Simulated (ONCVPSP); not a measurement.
## Cs (Z = 55) ONCV: all-electron and pseudo phase curves

```
Element                 : caesium (Cs)
Generator               : ONCVPSP 4.0.1
Type                    : optimised norm-conserving Vanderbilt (ONCV)
Functional              : PBE
Relativity              : fully relativistic
Frozen core             : [Kr] 4d10
Valence charge          : 9
Reference configuration : 5s2 5p6 6s0.5 6p0.5
Partial waves           : 5s+6s: rc 3.30 bohr, ncon 3, nbas 8, qcut 3.9 1/bohr, 2 projectors; 5p+6p: rc 4.00 bohr, ncon 4, nbas 7, qcut 3.8 1/bohr, 2 projectors; d scattering state at 0.4 Ha: rc 4.05 bohr, ncon 5, nbas 8, qcut 2.4 1/bohr, 2 projectors, debl 1.7 Ha
Local potential         : polynomial inside 2.50 bohr (lpopt 5, dvloc0 6 Ha)
Core correction         : Teter function, fcfact 4.25, rcfact 1.45
```

Open shells are filled in proportion to 2j + 1.

In the d channel the program set the typed energies aside and used 0.050, 1.750 Ha (j = l + 1/2; the other j can differ).

The phase is arctan(r·R′/R) of the radial function R(r), unwrapped; energies in Ha, scanned from -3 to 5 Ha. A pole is an energy at which the radial function vanishes at the test radius. The pseudo phase is shifted by a multiple of π to meet the all-electron one at the reference energy, and phase errors are pseudo minus all-electron; the curves can meet again beyond the range given. Levels narrower than the energy grid can be missing from the lists of poles.

Q: For each channel, where are the poles, and over which energies does the pseudopotential scatter like the atom?

A:

| channel | radius (bohr) | reference energy (Ha) | poles, all-electron | poles, pseudo | unbroken range about the reference energy with phases within 0.05 rad | phase error 1 Ha above the reference energy (rad) |
| --- | --- | --- | --- | --- | --- | --- |
| s | 3.36 | -0.09 | -0.96, 1.23, 4.46 | -0.96, 1.19, 3.47 | below 1.7 | -0.005 |
| p3/2 | 4.07 | -0.04 | -0.47, 0.93, 3.04 | -0.47, 0.92, 2.60 | below 1.4 | -0.004 |
| p1/2 | 4.07 | -0.04 | -0.54, 0.86, 2.94 | -0.54, 0.85, 2.75 | below 1.5 | -0.003 |
| d5/2 | 4.12 | 0.05 | 0.20, 1.54, 3.70 | 0.20, 1.55, 3.90 | below 2.3 | +0.002 |
| d3/2 | 4.12 | 0.05 | 0.18, 1.53, 3.67 | 0.19, 1.53, 3.89 | below 0.6 | +0.003 |

Phases in the d3/2 channel:

```csv
E (Ha),all-electron,pseudo
-2.98,1.460,1.460
-2.76,1.455,1.455
-2.54,1.449,1.449
-2.32,1.443,1.443
-2.10,1.435,1.435
-1.88,1.426,1.426
-1.66,1.415,1.415
-1.44,1.401,1.401
-1.22,1.383,1.383
-1.00,1.358,1.358
-0.78,1.321,1.321
-0.56,1.254,1.255
-0.34,1.094,1.095
-0.12,0.120,0.121
0.10,-1.433,-1.432
0.32,-1.728,-1.726
0.54,-2.168,-2.152
0.76,-3.997,-3.971
0.98,-4.485,-4.481
1.20,-4.615,-4.614
1.42,-4.685,-4.685
1.64,-4.740,-4.739
1.86,-4.799,-4.798
2.08,-4.895,-4.892
2.30,-5.212,-5.175
2.52,-7.151,-6.987
2.74,-7.630,-7.593
2.96,-7.737,-7.716
3.18,-7.788,-7.771
3.40,-7.822,-7.805
3.62,-7.848,-7.829
3.84,-7.873,-7.850
4.06,-7.900,-7.869
4.28,-7.935,-7.888
4.50,-7.994,-7.911
4.72,-8.147,-7.940
4.94,-9.360,-7.985
```

Time and hardware: the ONCVPSP run behind this needed 11 s on one thread (processor not recorded).
